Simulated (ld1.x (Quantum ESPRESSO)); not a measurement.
# Building the PAW potential for Pu (PBEsol, scalar-relativistic).

The input file (ld1.x (Quantum ESPRESSO) 7.5):

```
&input
   title='Pu', zed=94., rel=1, dft='PBESOL', iswitch=3,
   config='[Rn] 5f6 6d0 7s2 7p0',
   nld=4, rlderiv=3.55, eminld=-6.0, emaxld=5.0, deld=0.02
 /
 &inputp
   pseudotype=3, lpaw=.true., tm=.true., lloc=-2, rcloc=1.75,
   nlcc=.true., new_core_ps=.true.,
   which_augfun='BESSEL', rmatch_augfun=1.05,
   file_pseudopw='Pu.UPF', file_wfcaegen='ae.wfc', file_wfcncgen='nc.wfc', file_beta='beta', file_chi='chi', file_wfcusgen='us.wfc'
 /
8
6S  1  0   2.00   0.00  2.15  2.50  0.0
7S  2  0   2.00   0.00  2.15  2.50  0.0
6P  2  1   6.00   0.00  2.30  2.85  0.0
7P  3  1   0.00   0.00  2.30  2.85  0.0
6D  3  2   0.00   0.00  2.60  3.25  0.0
6D  3  2   0.00   3.35  2.60  3.25  0.0
5F  4  3   6.00   0.00  1.10  1.45  0.0
5F  4  3   0.00   1.50  1.10  1.45  0.0
 &test
   configts(1)='5f6 6s2 6p6 6d0 7s2 7p0'
 /
```

Command:

```bash
ld1.x < Pu.in > Pu.out
```

The program printed (shortened: banner, matrices, multipoles, cross overlaps and the repeated all-electron block are left out):

```
Program LD1 v.7.5
     --------------------------- All-electron run ----------------------------

     Pu
     scalar relativistic calculation

     atomic number is 94.00
     dft =PBESOL   lsd =0 sic =0 latt =0  beta=0.20 tr2=1.0E-14
     Exchange-correlation= PBESOL
                           (   1   4  10   8   0   0   0)
     mesh =1293 r(mesh) = 100.15362 a.u. xmin = -7.00 dx = 0.01250
     1 Ry =  13.60569312 eV, c = 137.03599908

     n l     nl                  e(Ry)          e(Ha)          e(eV)
     1 0     1S 1( 2.00)     -8994.1208     -4497.0604   -122371.2471
     2 0     2S 1( 2.00)     -1695.4853      -847.7426    -23068.2521
     2 1     2P 1( 6.00)     -1396.5787      -698.2893    -19001.4207
     3 0     3S 1( 2.00)      -430.9437      -215.4719     -5863.2880
     3 1     3P 1( 6.00)      -348.4722      -174.2361     -4741.2063
     4 0     4S 1( 2.00)      -111.0764       -55.5382     -1511.2719
     4 1     4P 1( 6.00)       -84.1801       -42.0901     -1145.3291
     3 2     3D 1(10.00)      -279.5988      -139.7994     -3804.1352
     5 0     5S 1( 2.00)       -24.7945       -12.3972      -337.3458
     5 1     5P 1( 6.00)       -16.3844        -8.1922      -222.9215
     4 2     4D 1(10.00)       -58.0358       -29.0179      -789.6179
     6 0     6S 1( 2.00)        -3.6073        -1.8037       -49.0805
     5 2     5D 1(10.00)        -7.7857        -3.8929      -105.9305
     4 3     4F 1(14.00)       -30.6134       -15.3067      -416.5164
     6 1     6P 1( 6.00)        -1.6474        -0.8237       -22.4136
     5 3     5F 1( 6.00)        -0.1468        -0.0734        -1.9972
     6 2     6D 1( 0.00)        -0.0985        -0.0492        -1.3397
     7 0     7S 1( 2.00)        -0.2854        -0.1427        -3.8833
     7 1     7P 1( 0.00)        -0.0687        -0.0343        -0.9344

     final scf error:  4.7E-15 reached in  48 iterations

     Etot =  -59127.862221 Ry,  -29563.931110 Ha, -804475.548391 eV

     Ekin =   70303.353268 Ry,   35151.676634 Ha,  956525.850076 eV
     Encl = -150410.948027 Ry,  -75205.474013 Ha,-2046445.201192 eV
     Eh   =   21947.349824 Ry,   10973.674912 Ha,  298608.906562 eV
     Exc  =    -967.617285 Ry,    -483.808642 Ha,  -13165.103837 eV

     normalization and overlap integrals

     s(1S/1S) =  1.000000  <r> =   0.0132  <r2> =    0.0002  r(max) =   0.0078
     s(2S/2S) =  1.000000  <r> =   0.0554  <r2> =    0.0037  r(max) =   0.0465
     s(2P/2P) =  1.000000  <r> =   0.0520  <r2> =    0.0033  r(max) =   0.0400
     s(3S/3S) =  1.000000  <r> =   0.1431  <r2> =    0.0235  r(max) =   0.1329
     s(3P/3P) =  1.000000  <r> =   0.1479  <r2> =    0.0254  r(max) =   0.1362
     s(4S/4S) =  1.000000  <r> =   0.3092  <r2> =    0.1078  r(max) =   0.2957
     s(4P/4P) =  1.000000  <r> =   0.3342  <r2> =    0.1267  r(max) =   0.3148
     s(3D/3D) =  1.000000  <r> =   0.1347  <r2> =    0.0212  r(max) =   0.1115
     s(5S/5S) =  1.000000  <r> =   0.6388  <r2> =    0.4561  r(max) =   0.6106
     s(5P/5P) =  1.000000  <r> =   0.7209  <r2> =    0.5832  r(max) =   0.6748
     s(4D/4D) =  1.000000  <r> =   0.3463  <r2> =    0.1379  r(max) =   0.3188
     s(6S/6S) =  1.000000  <r> =   1.4155  <r2> =    2.2404  r(max) =   1.2927
     s(5D/5D) =  1.000000  <r> =   0.8434  <r2> =    0.8080  r(max) =   0.7647
     s(4F/4F) =  1.000000  <r> =   0.3405  <r2> =    0.1354  r(max) =   0.2744
     s(6P/6P) =  1.000000  <r> =   1.7778  <r2> =    3.5699  r(max) =   1.5593
     s(5F/5F) =  1.000000  <r> =   1.4417  <r2> =    2.7260  r(max) =   0.9942
     s(6D/6D) =  1.000000  <r> =   3.6563  <r2> =   16.5963  r(max) =   2.4762
     s(7S/7S) =  1.000000  <r> =   4.1037  <r2> =   19.1056  r(max) =   3.4702
     s(7P/7P) =  1.000000  <r> =   6.3450  <r2> =   46.5880  r(max) =   5.1126

     ------------------------ End of All-electron run ------------------------

     --------------------- Generating PAW atomic setup --------------------

      Generating local potential from pseudized AE potential:
      Matching radius rcloc =   1.7500
      Enforcing V''(0)=0 (lloc=-2)

      Local pseudo, rcloc= 1.745 Estimated cut-off energy=    10.53 Ry

      Computing core charge for nlcc:

       r > 1.03 : true rho core
      Core charge pseudized with two Bessel functions
      Integrated core pseudo-charge :  29.43
      Wfc-us  6S rcutus= 2.476  Estimated cut-off energy=     9.31 Ry
      Wfc-us  7S rcutus= 2.476  Estimated cut-off energy=    18.80 Ry
      Wfc-us  6P rcutus= 2.877  Estimated cut-off energy=    10.42 Ry
      Wfc-us  7P rcutus= 2.877  Estimated cut-off energy=    19.26 Ry
      Wfc-us  6D rcutus= 3.260  Estimated cut-off energy=    10.65 Ry
      Wfc-us  6D rcutus= 3.260  Estimated cut-off energy=    11.41 Ry
      Wfc-us  5F rcutus= 1.465  Estimated cut-off energy=    73.00 Ry
      Wfc-us  5F rcutus= 1.465  Estimated cut-off energy=    83.25 Ry

     Required augmentation: BESSEL   radius:    1.050000
     Suggested rho cutoff for augmentation: 138.02 Ry

     Estimated PAW energy =-1085.406048 Ryd

     ------------------- End of pseudopotential generation -------------------

     Computing logarithmic derivative in   3.53592
     Computing logarithmic derivative in   3.53592
     Computing the partial wave expansion
     R is outside the sphere for l=    0 j= 0.00
     R is outside the sphere for l=    0 j= 0.00
     R is outside the sphere for l=    1 j= 0.00
     R is outside the sphere for l=    1 j= 0.00
     R is outside the sphere for l=    2 j= 0.00
     R is outside the sphere for l=    2 j= 0.00
     R is outside the sphere for l=    3 j= 0.00
     R is outside the sphere for l=    3 j= 0.00

     ---------------------- Testing the pseudopotential ----------------------

     Pu
     scalar relativistic calculation

     atomic number is 94.00   valence charge is 16.00
     dft = SLA  PW   PSX  PSC   lsd =0 sic =0 latt =0  beta=0.20 tr2=1.0E-14
     mesh =1293 r(mesh) = 100.15362 xmin = -7.00 dx = 0.01250

     n l     nl             e AE (Ry)        e PS (Ry)    De AE-PS (Ry)
     4 3     5F   1( 6.00)       -0.14679       -0.14679       -0.00001
     1 0     6S   1( 2.00)       -3.60735       -3.60733       -0.00001
     2 1     6P   1( 6.00)       -1.64737       -1.64736       -0.00001
     3 2     6D   1( 0.00)       -0.09846       -0.09846       -0.00000
     2 0     7S   1( 2.00)       -0.28542       -0.28542       -0.00000
     3 1     7P   1( 0.00)       -0.06868       -0.06868       -0.00000

     eps = 5.4E-15  iter = 14

     Etot =  -59127.862221 Ry,  -29563.931110 Ha, -804475.548391 eV
     Etotps = -1085.406035 Ry,    -542.703018 Ha,  -14767.701429 eV

     Ekin =     297.242802 Ry,     148.621401 Ha,    4044.194352 eV
     Encl =    -543.789584 Ry,    -271.894792 Ha,   -7398.634197 eV
     Ehrt =     128.757988 Ry,      64.378994 Ha,    1751.841669 eV
     Ecxc =    -967.617242 Ry,    -483.808621 Ha,  -13165.103253 eV
     (Ecc =     -90.737714 Ry,     -45.368857 Ha,   -1234.549497 eV)

     ---------------------- End of pseudopotential test ----------------------
```

The ghost test of this file was not conclusive. Its overlap operator is not positive definite in a basis up to 400 Ry (lowest eigenvalue p -0.02), so the file is unfit for use: the generalised eigenproblem breaks down once the basis is large enough, and its test numbers describe a broken file.

Generation and configuration tests took about 2.8 s on one core of a shared server CPU.

Transferability test of the new file with ld1.x, input:

```
&input
   title='Pu', zed=94., rel=1, dft='PBESOL', iswitch=2,
   config='[Rn] 5f6 6d0 7s2 7p0'
 /
 &test
   file_pseudo='Pu.UPF', nconf=8,
   configts(1)='5f6 6s2 6p6 6d0 7s2 7p0',
   configts(2)='5f6 6s2 6p6 6d0 7s1 7p0',
   configts(3)='5f6 6s2 6p6 6d0 7s0 7p0',
   configts(4)='5f5 6s2 6p6 6d0 7s0 7p0',
   configts(5)='5f7 6s2 6p6 6d0 7s0 7p0',
   configts(6)='5f6 6s1 6p6 6d0 7s2 7p0',
   configts(7)='5f6 6s2 6p6 6d0 7s1 7p1',
   configts(8)='5f6 6s2 6p6 6d1 7s0 7p0'
 /
```

```bash
ld1.x < Pu.test.in > Pu.test.out
```

Pseudopotential blocks of its output, shortened (energy terms left out):

```
     ---------------------- Testing the pseudopotential ----------------------

     n l     nl             e AE (Ry)        e PS (Ry)    De AE-PS (Ry)
     4 3     5F   1( 6.00)       -0.14679       -0.14679       -0.00001
     1 0     6S   1( 2.00)       -3.60735       -3.60733       -0.00001
     2 1     6P   1( 6.00)       -1.64737       -1.64736       -0.00001
     3 2     6D   1( 0.00)       -0.09846       -0.09846       -0.00000
     2 0     7S   1( 2.00)       -0.28542       -0.28542       -0.00000
     3 1     7P   1( 0.00)       -0.06868       -0.06868       -0.00000

     eps = 5.2E-15  iter = 14

     Etot =  -59127.862221 Ry,  -29563.931110 Ha, -804475.548392 eV
     Etotps = -1085.406035 Ry,    -542.703018 Ha,  -14767.701429 eV

     ---------------------- End of pseudopotential test ----------------------

          ---------------------- Testing the pseudopotential ----------------------

     n l     nl             e AE (Ry)        e PS (Ry)    De AE-PS (Ry)
     4 3     5F   1( 6.00)       -0.59880       -0.58570       -0.01309  !
     1 0     6S   1( 2.00)       -4.06440       -4.05852       -0.00588  !
     2 1     6P   1( 6.00)       -2.10505       -2.09735       -0.00770  !
     3 2     6D   1( 0.00)       -0.50167       -0.49938       -0.00229
     2 0     7S   1( 1.00)       -0.65646       -0.65901        0.00255
     3 1     7P   1( 0.00)       -0.36812       -0.37184        0.00373

     eps = 1.2E-15  iter = 28

     Etot =  -59127.395145 Ry,  -29563.697573 Ha, -804469.193511 eV
     Etotps = -1084.937506 Ry,    -542.468753 Ha,  -14761.326768 eV
     dEtot_ae =       0.467075 Ry
     dEtot_ps =       0.468529 Ry,   Delta E=      -0.001454 Ry

     ---------------------- End of pseudopotential test ----------------------
```

The test run then stopped with an error in new_paw_hamiltonian: “negative rho”.
